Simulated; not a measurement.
Consider the formal exchange of groups at a B–B bond: `BB(C)BCl` + `COCS` → `BB(C)C` + `SCOBCl`.

Calculated with an electronic-structure code (gas phase, PBE0-D4/def2-TZVP geometries, no zero-point term in ΔE). CBS: MP2 limit from def2 TZ/QZ plus the TZ coupled-cluster correction, frozen cores. This one scheme is used for every species. Functionals use def2-TZVPP. Each species was taken in one conformer, which may not be the lowest.

```csv
level,ΔE (kJ/mol)
r2SCAN,-217.2
CCSD(T)/def2-TZVPP,-222.9
```

(1) What does CCSD(T)/CBS give? (An estimate is asked.)

Largest T1 diagnostic among the species: 0.014.

## Answers

(1) The program gave: -222.7 kJ/mol. The listed levels differ from it by 5.5, -0.2 kJ/mol.

From PBE to PBE0 (25 % exact exchange), in def2-TZVPP and without D4, ΔE moves by −7.7 kJ/mol.

CCSD(T)/CBS has its own doubt, a few kJ/mol and more with outer-core shells, so smaller differences from it don't rank the levels.

Wall times of runs on species here: PBE0-D4/def2-TZVP vibrational analysis (2 runs), 2.4 min each. They ran on 2 to 4 threads of Arm Neoverse V2 (where recorded). Some shared hosts; development build.
